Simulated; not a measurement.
Nb(NMe)Cl3 (CH3Cl3NNb). Total charge 0; singlet. Geometry PBE-D4/def2-SVP.

```tsv
atom	x (Å)	y (Å)	z (Å)
Nb1	-0.878	-0.984	0.762
N2	0.128	0.143	-0.111
C3	0.947	1.061	-0.821
H4	0.325	1.777	-1.402
H5	1.585	1.645	-0.121
H6	1.615	0.526	-1.532
Cl7	-0.519	-3.042	-0.227
Cl8	-3.044	-0.225	0.497
Cl9	-0.159	-0.899	2.955
```

In the def2 sets Nb takes a core potential; there is no spin–orbit coupling. The restricted singlet is unstable towards broken spin symmetry in Hartree–Fock (as tested in another run); at PBE-D4/def2-TZVPD, PBE0-D4/def2-SVP, PBE0-D4/def2-TZVP, r2SCAN0-D4/def2-TZVP and others this wasn't settled.

Question: Estimate the orbital energies around the gap (eV) with PBE-D4/def2-TZVPD, PBE0-D4/def2-SVP, PBE0-D4/def2-TZVP, r2SCAN0-D4/def2-TZVP, r2SCAN0-D4/def2-TZVPD.

Answer: 
| orbital | PBE-D4/def2-TZVPD | PBE0-D4/def2-SVP | PBE0-D4/def2-TZVP | r2SCAN0-D4/def2-TZVP | r2SCAN0-D4/def2-TZVPD |
| --- | --- | --- | --- | --- | --- |
| HOMO−13 | -11.26 | -12.91 | -12.92 | -13.21 | -13.20 |
| HOMO−12 | -11.26 | -12.91 | -12.92 | -13.21 | -13.20 |
| HOMO−11 | -11.14 | -12.86 | -12.80 | -13.08 | -13.07 |
| HOMO−10 | -9.74 | -11.19 | -11.19 | -11.46 | -11.46 |
| HOMO−9 | -9.58 | -11.03 | -11.04 | -11.32 | -11.32 |
| HOMO−8 | -9.57 | -11.03 | -11.04 | -11.32 | -11.32 |
| HOMO−7 | -8.95 | -10.39 | -10.41 | -10.67 | -10.66 |
| HOMO−6 | -8.95 | -10.38 | -10.41 | -10.66 | -10.66 |
| HOMO−5 | -8.41 | -9.81 | -9.85 | -10.11 | -10.11 |
| HOMO−4 | -8.37 | -9.71 | -9.76 | -10.01 | -10.01 |
| HOMO−3 | -8.37 | -9.71 | -9.76 | -10.01 | -10.01 |
| HOMO−2 | -8.02 | -9.29 | -9.35 | -9.60 | -9.60 |
| HOMO−1 | -6.96 | -8.21 | -8.24 | -8.44 | -8.43 |
| HOMO | -6.96 | -8.21 | -8.24 | -8.44 | -8.43 |
| LUMO | -3.47 | -2.61 | -2.71 | -2.68 | -2.69 |
| LUMO+1 | -3.47 | -2.60 | -2.71 | -2.68 | -2.69 |
| LUMO+2 | -2.02 | -1.11 | -1.26 | -1.18 | -1.20 |
| LUMO+3 | -1.88 | -0.98 | -1.09 | -1.05 | -1.07 |
| LUMO+4 | -1.88 | -0.98 | -1.09 | -1.05 | -1.07 |
| LUMO+5 | -0.82 | 0.08 | 0.01 | 0.33 | 0.09 |

Wall time of the runs with 9 atoms in the input: PBE0-D4/def2-SVP single point, 2.4 s; PBE-D4/def2-TZVPD single point, 4.8 s; PBE0-D4/def2-TZVP single point, 8 s; r2SCAN0-D4/def2-TZVP single point, 10 s; r2SCAN0-D4/def2-TZVPD single point, 15 s. They ran on 4 threads of Arm Neoverse V1. Launch command: `dft run in.yaml --threads 4 --pin off --events-out ev --progress --plain --max-ram 4787MiB`. Each time covers all that its run computed. The hosts were shared, and the program was a development build.
